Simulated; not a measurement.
Species: the einsteinium ion Es98+. Configuration: 1s1 (the NIST ground configuration). All-electron calculation, scalar-relativistic Kohn-Sham, r2SCAN, spin-unpolarised, spherical densities, finite nucleus; meta-GGA in the generalised Kohn-Sham scheme; Fermi nuclear charge, rms radius 5.85 fm (estimated from 0.836 A^(1/3) + 0.57 fm); without spin polarisation the odd electron is poorly described. Program: a radial shooting solver on a logarithmic mesh with Libxc functionals.

Normalised radial functions P(r) = r R(r), r in bohr:

r	1s
0.001277	4.2878
0.00169	5.0036
0.002218	5.7385
0.002935	6.4944
0.003852	7.1644
0.005097	7.6936
0.00669	7.9376
0.008852	7.7848
0.01162	7.1520
0.01537	5.9933
0.02018	4.5022
0.0267	2.8711
0.03505	1.5206
0.04637	0.6036
0.06086	0.1743
0.08053	0.0304
0.1057	0.0031
0.1399	0.0001

1s: eigenvalue -156296 eV, 0 radial nodes, <r> = 0.0121 bohr, 90 % of the charge inside 0.0226 bohr.

The run behind this took 0.02 s of wall time on one thread (processor not recorded).
